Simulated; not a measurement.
Ra3+, 85 electrons, occupied as [Hg] 6p5. Method: Dirac Kohn-Sham, LDA (Slater exchange, Perdew-Wang correlation), spin-unpolarised, spherical densities, finite nucleus; open shells fill j = l - 1/2 first; Fermi nuclear charge, rms radius 5.7211 fm; computed with a radial shooting solver on a logarithmic mesh with Libxc functionals.

Spin-orbit splittings of the eigenvalues, e(l+1/2) - e(l-1/2), with zeta = 2 splitting/(2l+1) and mean radii in bohr:

shell  occ.  splitting (eV)  zeta (eV)  <r> j=l-1/2  <r> j=l+1/2
2p        6            3072       2048      0.04923      0.05891
3p        6           699.1      466.0       0.1481       0.1656
3d       10           145.1      58.05       0.1432       0.1484
4p        6           178.2      118.8       0.3431       0.3789
4d       10           33.12      13.25       0.3780       0.3891
4f       14           8.238      2.354       0.3850       0.3907
5p        6           39.42      26.28       0.7672       0.8490
5d       10               ?          ?       0.9773        1.008
6p        5           6.303      4.202        1.848        2.058

Estimate the 5d splitting.

Answer. 5.604 eV (zeta = 2.242 eV).

Cost: the run behind this took 0.21 s of wall time on one thread (processor not recorded).
